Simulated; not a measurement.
Species: CH₃BF₂O, charge 0, singlet. CH3BF2O (SMILES FB(OC)F).
B3LYP-D3(BJ)/def2-TZVP minimum from the program:
```
O
B 1 1.3394
F 2 1.3257 1 119.33
F 2 1.3340 3 117.66 1 180.00
C 1 1.4284 2 123.19 3 180.00
H 5 1.0894 1 108.34 2 120.83
H 5 1.0894 6 109.19 1 -117.80
H 5 1.0898 6 109.66 7 -120.17
```

Total energies in cc-pVDZ, 30 correlated electrons, 5 frozen orbitals. Radicals and triplets start from unrestricted determinants; spin-orbit coupling is neglected. Correlated methods leave the cores frozen. No relativity.

```csv
method,program,energy (Eh),minus CCSDT(Q) (mEh)
HF,unnamed code,-338.22848,819.59
MP2,unnamed code,-339.00350,44.57
CCSD,unnamed code,-339.02878,19.30
CCSD(T),unnamed code,-339.04567,2.40
CCSDT(Q),unnamed code,-339.04807,0.00
```

Rough core times of the program's runs on a shared machine: CCSD(T) under 20 s, CCSDT(Q) 10 min.
